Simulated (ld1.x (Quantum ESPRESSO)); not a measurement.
## An all-electron radial function and its pseudo partner (Np)

Columns: radius, all-electron u(r) and pseudo u(r) of the 5f shell (level -17.51 eV) of neptunium in the configuration [Xe] 4f14 5d10 6s2 5f4 6p6 6d1 7s0 7p0; PBE, scalar-relativistic, PAW scheme, ld1.x (Quantum ESPRESSO) 7.5.

```json
{"r (bohr)": "0.168", "all-electron": "0.3783", "pseudo": "-0.0009"}
{"r (bohr)": "0.335", "all-electron": "0.2852", "pseudo": "-0.0128"}
{"r (bohr)": "0.503", "all-electron": "-0.2380", "pseudo": "-0.0572"}
{"r (bohr)": "0.670", "all-electron": "-0.6457", "pseudo": "-0.1507"}
{"r (bohr)": "0.838", "all-electron": "-0.8504", "pseudo": "-0.2920"}
{"r (bohr)": "1.005", "all-electron": "-0.9062", "pseudo": "-0.4531"}
{"r (bohr)": "1.172", "all-electron": "-0.8802", "pseudo": "-0.5939"}
{"r (bohr)": "1.340", "all-electron": "-0.8151", "pseudo": "-0.6786"}
{"r (bohr)": "1.508", "all-electron": "-0.7349", "pseudo": "-0.6913"}
{"r (bohr)": "1.675", "all-electron": "-0.6526", "pseudo": "-0.6463"}
{"r (bohr)": "1.842", "all-electron": "-0.5737", "pseudo": "-0.5739"}
{"r (bohr)": "2.010", "all-electron": "-0.5008", "pseudo": "-0.5008"}
{"r (bohr)": "2.178", "all-electron": "-0.4352", "pseudo": "-0.4352"}
{"r (bohr)": "2.345", "all-electron": "-0.3775", "pseudo": "-0.3775"}
{"r (bohr)": "2.512", "all-electron": "-0.3269", "pseudo": "-0.3269"}
{"r (bohr)": "2.680", "all-electron": "-0.2825", "pseudo": "-0.2825"}
{"r (bohr)": "2.848", "all-electron": "-0.2439", "pseudo": "-0.2439"}
{"r (bohr)": "3.015", "all-electron": "-0.2107", "pseudo": "-0.2107"}
{"r (bohr)": "3.182", "all-electron": "-0.1820", "pseudo": "-0.1820"}
{"r (bohr)": "3.350", "all-electron": "-0.1570", "pseudo": "-0.1570"}
{"r (bohr)": "3.518", "all-electron": "-0.1354", "pseudo": "-0.1354"}
{"r (bohr)": "3.685", "all-electron": "-0.1168", "pseudo": "-0.1168"}
{"r (bohr)": "3.852", "all-electron": "-0.1008", "pseudo": "-0.1008"}
{"r (bohr)": "4.020", "all-electron": "-0.0868", "pseudo": "-0.0868"}
{"r (bohr)": "4.188", "all-electron": "-0.0747", "pseudo": "-0.0747"}
{"r (bohr)": "4.355", "all-electron": "-0.0644", "pseudo": "-0.0644"}
```

(1) How many radial nodes do the two functions have?

(2) At about which radius was the pseudo-wave matched?

(3) Is the pseudo-wave norm-conserving?

Results:

(1) The all-electron 5f function has n − l − 1 = 1; the pseudo-wave has 0, since the states of the same l below it are removed with the core.

(2) 2.00 bohr, where the columns begin to agree (steps of 0.17 bohr).

(3) No, it belongs to a PAW set: the norm inside the radius is not constrained, and the difference is carried by the augmentation charge.

Run time: the run behind this needed 1.6 s on one thread (processor not recorded).
